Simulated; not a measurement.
Program: an electronic-structure code.

The input (input.yaml):

```yaml
crystal:
  periodic: [false, false, false]
  atoms:
    - { symbol: Si, position_ang: [-0.000978, -0.00097, 0.084151] }
    - { symbol: "N", position_ang: [0.033557, -0.066633, 1.761581] }
    - { symbol: H, position_ang: [-0.761129, -0.363579, 2.313487] }
    - { symbol: H, position_ang: [0.752026, 0.392325, 2.30693] }
    - { symbol: F, position_ang: [1.494104, -0.015521, -0.485117] }
    - { symbol: F, position_ang: [-0.691014, 1.298705, -0.554894] }
    - { symbol: F, position_ang: [-0.824966, -1.244327, -0.494639] }
basis:
  gaussian: { orbitals: def2-SVP }
hamiltonian:
  xc: pbe0
  dispersion: d4
md:
  timestep: 0.5
  n_steps: 25
  ensemble: nve
  temperature: 30000.0
  initial_velocities: maxwell_boltzmann
  seed: 819235
  masses: [{ species: H, mass: 10.0 }]
```

Command:

```bash
$ dft run input.yaml --threads 1 --pin off --max-ram 2048MiB --backend cpu --events-out ev --progress --plain --runs-dir out
```

Question: What happens when this is run, and what is wrong with the input?

Answer: The starting temperature is far beyond what bonds survive. The program accepted the input, but its numbers aren't properties of this system. The run went to its last step.

```
md step     0: t =     0.00 fs  T = 30000.0 K  F+E_penalty+E_count = -17534.07956226 eV  E_kin = 19.389000 eV  conserved = -17514.69056242 eV  (22 SCF iters)
[... lines left out ...]
Total energy: -17528.23324360 eV, -644.1506906393 hartree
Atom 0 at     0.220651     0.178878    -0.039849 Å, force    -2.343962    -5.470435     3.293752 eV/Å
Atom 1 at     0.048881     0.102218     1.867522 Å, force    -0.656608    -0.728577     1.411654 eV/Å
Atom 2 at    -0.621420    -0.644890     2.485285 Å, force     2.573595     2.511358    -3.132328 eV/Å
Atom 3 at     0.338691     0.873472     2.615304 Å, force    -0.573790    -1.984374    -2.790409 eV/Å
Atom 4 at     1.765774    -0.297263    -0.678067 Å, force    -3.679300     1.913138     1.174140 eV/Å
Atom 5 at    -0.871403     1.355831    -0.236687 Å, force     1.527498     0.060151    -1.442885 eV/Å
Atom 6 at    -1.111148    -1.515251    -0.767439 Å, force     3.152567     3.698740     1.486077 eV/Å
Dipole moment:     0.395873     0.650821     0.541218 e Å
```

Timing: the PBE0-D4/def2-SVP dynamics run behind this (7 atoms in its input) took 56 s (wall time) on one thread of Intel Xeon Platinum 8488C (Sapphire Rapids), with a peak memory of 0.18 GiB. The host was shared, so the time is rough. The program was a development build.
